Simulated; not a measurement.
Rn55+, configuration [Ar] 3d10 4s2 4p1. Calculated with a radial shooting solver on a logarithmic mesh with Libxc functionals: scalar-relativistic Kohn-Sham, PBE, spin-polarised, spherical densities, finite nucleus; open shells are filled with parallel spins first (spin-orbit coupling, left out, can overturn this in heavy ions); Fermi nuclear charge, rms radius 5.6915 fm.

Radial electron density D(r) = 4 pi r^2 rho(r):

```
   r/bohr * D(r) (the largest magnitude, 162, reaches the edge; | marks zero)
 0.001703 |          *
 0.001905 |           *
 0.002148 |             *
 0.002422 |               *
 0.002731 |                  *
 0.003079 |                    *
 0.003472 |                       *
 0.003883 |                          *
 0.004378 |                            *
 0.004936 |                               *
 0.005566 |                                  *
 0.006275 |                                    *
 0.007075 |                                      *
 0.007978 |                                       *
 0.008923 |                                        *
  0.01006 |                                        *
  0.01134 |                                        *
  0.01279 |                                       *
  0.01442 |                                     *
  0.01626 |                                    *
  0.01819 |                                   *
   0.0205 |                                   *
  0.02312 |                                    *
  0.02607 |                                       *
  0.02939 |                                          *
  0.03314 |                                               *
  0.03706 |                                                  *
  0.04179 |                                                     *
  0.04712 |                                                      *
  0.05312 |                                                    *
   0.0599 |                                                 *
  0.06753 |                                            *
  0.07554 |                                         *
  0.08517 |                                       *
  0.09603 |                                        *
   0.1083 |                                            *
   0.1221 |                                              *
   0.1376 |                                              *
   0.1552 |                                          *
   0.1736 |                                   *
   0.1957 |                          *
   0.2207 |                  *
   0.2488 |            *
   0.2805 |        *
   0.3163 |      *
   0.3538 |    *
   0.3989 |  *
   0.4497 | *
   0.5071 |*
   0.5717 *
   0.6446 *
    0.721 *
   0.8129 *
   0.9166 *
```

D(r) has 3 maxima, at r = 0.00967, 0.0464, 0.130 bohr, and minima at 0.0194, 0.0859 bohr, inside which lie 1.87, 11.00 electrons.

The calculation behind this took 0.16 s of wall time on one thread (processor not recorded).
